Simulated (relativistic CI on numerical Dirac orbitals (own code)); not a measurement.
**Calculated levels, Mc58+**

Calculated at this level of theory: Dirac-Coulomb-Breit CI, orbitals from a KLI potential per configuration, QED by a radiative potential, unscaled Slater integrals (own radial code, finite nucleus).

CI space (outside the closed core [Ar] 3d10): 4s²4p⁶4d¹⁰4f¹¹, 4s²4p⁶4d⁹4f¹², 4s²4p⁶4d⁸4f¹³, 4s²4p⁶4d¹⁰4f¹⁰5s, 4s²4p⁶4d¹⁰4f⁹5s², 4s²4p⁵4d¹⁰4f¹², 4s²4p⁶4d¹⁰4f¹⁰5p, 4s²4p⁶4d¹⁰4f⁹5s5p, 4s²4p⁶4d⁹4f¹¹5s, 4s²4p⁶4d⁹4f¹⁰5s², 4s²4p⁴4d¹⁰4f¹³, 4s²4p⁶4d¹⁰4f¹⁰5d, 4s²4p⁶4d¹⁰4f⁹5p², 4s4p⁶4d¹⁰4f¹², 4s²4p⁵4d⁹4f¹³, 4s²4p⁶4d¹⁰4f¹⁰6s, 4p⁶4d¹⁰4f¹³, 4s4p⁶4d⁹4f¹³, 4s4p⁵4d¹⁰4f¹³, 4s4p⁶4d¹⁰4f¹¹5s, 4p⁶4d¹⁰4f¹²5s, 4p⁶4d¹⁰4f¹²5p, 4p⁶4d¹⁰4f¹¹5s². Levels of other configurations are missing.

The lowest level is 4s²4p⁶4d¹⁰4f¹¹ ⁴I°15/2, with 73 % of that term; Hund's rules for 4s²4p⁶4d¹⁰4f¹¹ give ⁴I° with J = 15/2, in agreement.

```tsv
No.	Configuration	Term	J	E (cm⁻¹)	%	Next component (%)	jj configuration (%)
1	4s²4p⁶4d¹⁰4f¹¹	⁴I°	15/2	0	73	25 ²K°	4f7/2^5 (98)
2	4s²4p⁶4d¹⁰4f¹¹	²G°	9/2	49762	47	33 ⁴F°	4f7/2^5 (100)
3	4s²4p⁶4d¹⁰4f¹¹	²H°	11/2	72668	50	39 ⁴G°	4f7/2^5 (99)
4	4s²4p⁶4d¹⁰4f¹¹	²P°	3/2	83256	39	38 ²D°	4f7/2^5 (100)
5	4s²4p⁶4d¹⁰4f¹¹	²D°	5/2	150216	59	17 ⁴D°	4f7/2^5 (98)
6	4s²4p⁶4d¹⁰4f¹¹	²F°	7/2	187737	51	19 ⁴D°	4f7/2^5 (97)
7	4s²4p⁶4d¹⁰4f¹¹	⁴I°	13/2	348671	91	8 ²K°	4f5/2^5 4f7/2^6 (99)
8	4s²4p⁶4d¹⁰4f¹¹	²H°	9/2	397112	40	37 ⁴F°	4f5/2^5 4f7/2^6 (99)
9	4s²4p⁶4d¹⁰4f¹¹	²H°	11/2	409705	40	37 ⁴G°	4f5/2^5 4f7/2^6 (98)
10	4s²4p⁶4d¹⁰4f¹¹	⁴F°	7/2	414852	62	33 ²G°	4f5/2^5 4f7/2^6 (100)
11	4s²4p⁶4d¹⁰4f¹¹	²K°	15/2	419885	50	25 ⁴I°	4f5/2^5 4f7/2^6 (97)
12	4s²4p⁶4d¹⁰4f¹¹	⁴S°	3/2	423954	48	25 ²D°	4f5/2^5 4f7/2^6 (100)
13	4s²4p⁶4d¹⁰4f¹¹	⁴G°	9/2	447734	69	15 ⁴F°	4f5/2^5 4f7/2^6 (99)
14	4s²4p⁶4d¹⁰4f¹¹	²D°	5/2	453913	55	30 ⁴F°	4f5/2^5 4f7/2^6 (99)
15	4s²4p⁶4d¹⁰4f¹¹	²P°	1/2	470404	76	24 ⁴D°	4f5/2^5 4f7/2^6 (100)
16	4s²4p⁶4d¹⁰4f¹¹	²I°	13/2	476414	71	28 ²K°	4f5/2^5 4f7/2^6 (99)
17	4s²4p⁶4d¹⁰4f¹¹	²I°	11/2	484153	46	40 ²H°	4f5/2^5 4f7/2^6 (99)
18	4s²4p⁶4d¹⁰4f¹¹	²L°	17/2	492396	100		4f5/2^5 4f7/2^6 (100)
19	4s²4p⁶4d¹⁰4f¹¹	⁴D°	3/2	498186	43	40 ²D°	4f5/2^5 4f7/2^6 (99)
20	4s²4p⁶4d¹⁰4f¹¹	²F°	5/2	505747	37	31 ⁴G°	4f5/2^5 4f7/2^6 (99)
21	4s²4p⁶4d¹⁰4f¹¹	⁴D°	7/2	506082	65	13 ⁴G°	4f5/2^5 4f7/2^6 (97)
22	4s²4p⁶4d¹⁰4f¹¹	²H°	9/2	553438	56	38 ²G°	4f5/2^5 4f7/2^6 (98)
23	4s²4p⁶4d¹⁰4f¹¹	²G°	7/2	605996	76	18 ²F°	4f5/2^5 4f7/2^6 (96)
24	4s²4p⁶4d¹⁰4f¹¹	²F°	5/2	711140	91	4 ²D°	4f5/2^5 4f7/2^6 (97)
25	4s²4p⁶4d¹⁰4f¹¹	⁴I°	11/2	723642	72	23 ²H°	4f5/2^4 4f7/2^7 (99)
26	4s²4p⁶4d¹⁰4f¹¹	⁴I°	9/2	757411	41	33 ²G°	4f5/2^4 4f7/2^7 (99)
27	4s²4p⁶4d¹⁰4f¹¹	⁴F°	5/2	797213	51	34 ²D°	4f5/2^4 4f7/2^7 (99)
28	4s²4p⁶4d¹⁰4f¹¹	⁴F°	3/2	800300	33	31 ²P°	4f5/2^4 4f7/2^7 (99)
29	4s²4p⁶4d¹⁰4f¹¹	²G°	7/2	801515	51	34 ⁴G°	4f5/2^4 4f7/2^7 (99)
30	4s²4p⁶4d¹⁰4f¹¹	²K°	13/2	803834	64	28 ²I°	4f5/2^4 4f7/2^7 (99)
```

Energies count from the lowest computed level; ° marks odd parity. Filled j subshells are mostly left out of the jj labels.

The mean weight of the leading LS term, summed over parents, in these 30 levels is 58 %, and that of the leading jj configuration (from the same eigenvectors) 99 %, so jj coupling describes them better and the LS labels are nominal.

At this charge energies of transitions that change n are usually good to better than 1 %, and those within a shell (Δn = 0) to a few per cent.

LS names give the leading component of a level, which can be under half, so a name can repeat, a term be missing and a line seem to break the LS rules.

The run behind this took 18 s of wall time on one thread (processor not recorded).
